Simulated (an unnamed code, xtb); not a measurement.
## C3H6AgB: 9 structures ranked

9 gas-phase structures of C3H6AgB, found in a search over its isomers (lower ones may exist). Each was relaxed with GFN2-xTB; where two conformers were screened, the lower at r2SCAN-D4/def2-SVP is listed:

A. `CC(C)=[B][Ag]`, a singlet
B. a singlet given by its coordinates
C. a singlet given by its coordinates
D. `C/C=C/[BH][Ag]`, a singlet
E. `C[C@@H]1C[B]1[Ag]`, a singlet
F. `B/C=C/[CH2][Ag]`, a singlet
G. `CCC=[B][Ag]`, a singlet
H. `C=C(C)[BH][Ag]`, a singlet
I. `[Ag][BH]C1CC1`, a singlet

B (Å):

```
atom    x (Å)    y (Å)    z (Å)
   C   0.5162   0.5438   0.7674
   C   1.2252   0.0527  -0.4192
   C   1.5292  -1.2130  -0.6898
  Ag  -1.1226  -0.8135   1.3458
   B   0.8081   0.1065   2.2002
   H   0.4204   0.7923   3.0905
   H   1.5604  -0.7828   2.4201
   H   0.0857   1.5365   0.5994
   H   1.5622   0.8199  -1.1087
   H   2.1146  -1.4945  -1.5476
   H   1.2116  -2.0135  -0.0295
```

Close contacts (Å): C1–C2 1.47, C1–Ag4 2.21, C1–B5 1.53, C2–C3 1.33, Ag4–B5 2.30, C1–H8 1.09, C2–H9 1.09, C3–H10 1.08, C3–H11 1.09, B5–H6 1.19, B5–H7 1.19.

C (Å):

```json
{"atom": "C", "x (Å)": "-0.6339", "y (Å)": "-1.2600", "z (Å)": "0.1858"}
{"atom": "C", "x (Å)": "-1.0047", "y (Å)": "-0.1644", "z (Å)": "-0.4376"}
{"atom": "C", "x (Å)": "-2.3380", "y (Å)": "0.5226", "z (Å)": "-0.3383"}
{"atom": "Ag", "x (Å)": "-1.8404", "y (Å)": "-2.4171", "z (Å)": "1.5778"}
{"atom": "B", "x (Å)": "0.2501", "y (Å)": "-2.3881", "z (Å)": "0.5957"}
{"atom": "H", "x (Å)": "0.2894", "y (Å)": "-3.3666", "z (Å)": "-0.0758"}
{"atom": "H", "x (Å)": "1.0018", "y (Å)": "-2.2376", "z (Å)": "1.5023"}
{"atom": "H", "x (Å)": "-0.3036", "y (Å)": "0.3254", "z (Å)": "-1.1071"}
{"atom": "H", "x (Å)": "-3.0001", "y (Å)": "-0.0261", "z (Å)": "0.3413"}
{"atom": "H", "x (Å)": "-2.2192", "y (Å)": "1.5397", "z (Å)": "0.0347"}
{"atom": "H", "x (Å)": "-2.8120", "y (Å)": "0.5792", "z (Å)": "-1.3184"}
```

Close contacts (Å): C1–C2 1.31, C1–Ag4 2.18, C1–B5 1.49, C2–C3 1.50, Ag4–B5 2.31, C2–H8 1.09, C3–H9 1.10, C3–H10 1.09, C3–H11 1.09, B5–H6 1.19, B5–H7 1.19.

**Question.** Which do you expect lowest at r2SCAN-D4/def2-SVP, and how would the others follow?

**Answer.** Calculated order at r2SCAN-D4/def2-SVP: B (0.000), C (0.030), D (0.069), H (0.180), I (0.242), F (0.266), E (0.359), A (0.579), G (0.609) eV. Less than 1 kcal/mol parts B and C; C and D; I and F; A and G, so the order within those pairs means little.

Energies above the lowest of each column, in eV; the last columns are at PBE0-D3(BJ)/def2-SVP geometries and were run for some of them only (a dash: not run or not comparable):

| structure | GFN2-xTB | HF/STO-3G | r2SCAN-D4/def2-SVP | PBE0-D3(BJ)/def2-SVP | CCSD(T)/def2-SVP + ΔMP2/def2-TZVPP |
| --- | --- | --- | --- | --- | --- |
| B | 0.040 | 0.409 | 0.000 | 0.000 | 0.000 |
| C | 0.013 | 0.374 | 0.030 | 0.118 | 0.169 |
| D | 0.194 | 0.248 | 0.069 | 0.054 | 0.068 |
| H | 0.216 | 0.345 | 0.180 | 0.177 | – |
| I | 0.000 | 0.185 | 0.242 | 0.216 | – |
| F | 0.217 | 0.134 | 0.266 | – | – |
| E | 0.180 | 0.000 | 0.359 | – | – |
| A | 0.215 | 0.476 | 0.579 | – | – |
| G | 0.237 | 0.565 | 0.609 | – | – |

CCSD(T)/def2-SVP + ΔMP2/def2-TZVPP puts B lowest of those it was run on; GFN2-xTB picks I, HF/STO-3G picks E. CCSD(T)/def2-SVP + ΔMP2/def2-TZVPP orders those it was run on as B (0.000), D (0.068), C (0.169) eV. Some further structures that were screened fall inside this span and aren't listed. Flexible structures stand in one conformer each, not always the lowest. Frequencies (PBE0-D3(BJ)/def2-SVP) were run for B, C, D alone. Atoms past krypton carry core potentials in the def2 sets, without spin–orbit terms. ΔMP2 is the change of the MP2 energy from the smaller to the larger basis.

Over these structures GFN2-xTB departs from r2SCAN-D4/def2-SVP by 0.156 eV on average once a common shift is removed. The r2SCAN-D4/def2-SVP energy: about 2.9 s on a shared host (unnamed code, xtb 6.7.1).

Hardware for the timed runs behind this: 2 threads of Arm Neoverse V1. The machines were shared, and the unnamed code was a development build.
